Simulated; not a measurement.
Results of a calculation; reference values are marked as such.
Q: The table gives one normalised radial function P(r) = r R(r) (large component) of Bk+ in [Rn] 5f9 7s1 (r in bohr). Code: a radial shooting solver on a logarithmic mesh with Libxc functionals. Model: Dirac Kohn-Sham, BLYP, spin-unpolarised, spherical densities, finite nucleus; open shells are shared between the two j in proportion to 2j + 1; Fermi nuclear charge, rms radius 5.82 fm (estimated from 0.836 A^(1/3) + 0.57 fm).

r	P
0.002163	0.1184
0.002979	0.1326
0.004069	0.1407
0.005604	0.1375
0.007717	0.1151
0.01063	0.0658
0.01452	-0.0111
0.01999	-0.1092
0.02754	-0.1919
0.03792	-0.1978
0.0518	-0.0763
0.07134	0.1495
0.09825	0.2929
0.1353	0.1222
0.1848	-0.2683
0.2545	-0.3702
0.3505	0.1345
0.4827	0.5823
0.6595	0.1771
0.9082	-0.7061
1.251	-1.0475
1.722	-0.7099
2.353	-0.2767
3.24	-0.0575
4.463	-0.0056
6.146	-0.0002
8.396	0.0000
11.56	0.0000

Which n and l does it have? It may be an empty orbital.

A: n = 6, l = 0: the number of nodes gives n - l - 1 = 5, the rise at small r points to l (this Dirac orbital starts outside the nucleus as r^gamma with gamma = sqrt((l + 1)^2 - (Z/c)^2) = 0.71; the j = 1/2 orbital of l + 1 starts with the same power, but with a smaller coefficient, and then steepens), and the extent must fit the shell. The curve is that of 6s1/2. 6s1/2: eigenvalue -60.356 eV, 5 radial nodes at r = 0.0140, 0.0582, 0.150, 0.328, 0.704 bohr, <r> = 1.33 bohr, 90 % of the charge inside 1.90 bohr.

The run behind this took 0.29 s of wall time on one thread (processor not recorded).
